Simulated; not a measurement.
All-electron atom: Ra4+ in [Xe] 4f14 5d9 6s2 6p4 7p1 (not the ground configuration). All-electron calculation, Dirac Kohn-Sham, PBE, spin-unpolarised, spherical densities, finite nucleus; open shells are shared between the two j in proportion to 2j + 1; Fermi nuclear charge, rms radius 5.7211 fm. Program: a radial shooting solver on a logarithmic mesh with Libxc functionals.

Normalised radial functions P(r) = r R(r) (large component), r in bohr:

| r | 5d5/2 | 6s1/2 |
|---|---|---|
| 0.0007768 | 0.0000 | 0.0485 |
| 0.0009116 | 0.0000 | 0.0541 |
| 0.00107 | 0.0000 | 0.0602 |
| 0.001255 | 0.0000 | 0.0667 |
| 0.001461 | 0.0000 | 0.0733 |
| 0.001715 | 0.0001 | 0.0805 |
| 0.002013 | 0.0001 | 0.0880 |
| 0.002362 | 0.0001 | 0.0956 |
| 0.00275 | 0.0002 | 0.1027 |
| 0.003227 | 0.0003 | 0.1097 |
| 0.003786 | 0.0005 | 0.1158 |
| 0.004408 | 0.0008 | 0.1204 |
| 0.005173 | 0.0012 | 0.1231 |
| 0.00607 | 0.0019 | 0.1231 |
| 0.007124 | 0.0029 | 0.1193 |
| 0.008293 | 0.0044 | 0.1113 |
| 0.009732 | 0.0068 | 0.0973 |
| 0.01142 | 0.0103 | 0.0767 |
| 0.0134 | 0.0155 | 0.0490 |
| 0.0156 | 0.0228 | 0.0160 |
| 0.01831 | 0.0337 | -0.0248 |
| 0.02149 | 0.0492 | -0.0696 |
| 0.02521 | 0.0708 | -0.1146 |
| 0.02935 | 0.0983 | -0.1524 |
| 0.03445 | 0.1360 | -0.1798 |
| 0.04042 | 0.1834 | -0.1864 |
| 0.04706 | 0.2369 | -0.1664 |
| 0.05523 | 0.2994 | -0.1133 |
| 0.06481 | 0.3620 | -0.0291 |
| 0.07605 | 0.4141 | 0.0753 |
| 0.08854 | 0.4400 | 0.1735 |
| 0.1039 | 0.4255 | 0.2473 |
| 0.1219 | 0.3515 | 0.2600 |
| 0.1431 | 0.2086 | 0.1908 |
| 0.1666 | 0.0142 | 0.0524 |
| 0.1955 | -0.2259 | -0.1351 |
| 0.2294 | -0.4538 | -0.3008 |
| 0.267 | -0.6014 | -0.3700 |
| 0.3134 | -0.6267 | -0.3004 |
| 0.3678 | -0.4850 | -0.0873 |
| 0.4316 | -0.1849 | 0.2012 |
| 0.5024 | 0.1965 | 0.4410 |
| 0.5896 | 0.6145 | 0.5461 |
| 0.6919 | 0.9548 | 0.4347 |
| 0.8119 | 1.1429 | 0.1225 |
| 0.9452 | 1.1551 | -0.2727 |
| 1.109 | 1.0175 | -0.6627 |
| 1.302 | 0.7874 | -0.9123 |
| 1.528 | 0.5366 | -0.9677 |
| 1.778 | 0.3292 | -0.8570 |
| 2.087 | 0.1703 | -0.6368 |
| 2.449 | 0.0745 | -0.3984 |
| 2.851 | 0.0285 | -0.2162 |
| 3.346 | 0.0084 | -0.0941 |
| 3.926 | 0.0019 | -0.0331 |
| 4.607 | 0.0003 | -0.0091 |
| 5.364 | 0.0000 | -0.0020 |
| 6.294 | 0.0000 | -0.0003 |
| 7.387 | 0.0000 | 0.0000 |
| 8.668 | 0.0000 | 0.0000 |
| 10.09 | 0.0000 | 0.0000 |
| 11.84 | 0.0000 | 0.0000 |

5d5/2: eigenvalue -114.75 eV, 2 radial nodes at r = 0.168, 0.466 bohr, <r> = 0.989 bohr, 90 % of the charge inside 1.44 bohr. 6s1/2: eigenvalue -77.113 eV, 5 radial nodes at r = 0.0167, 0.0679, 0.174, 0.387, 0.853 bohr, <r> = 1.58 bohr, 90 % of the charge inside 2.23 bohr.

The run behind this took 0.21 s of wall time on one thread (processor not recorded).
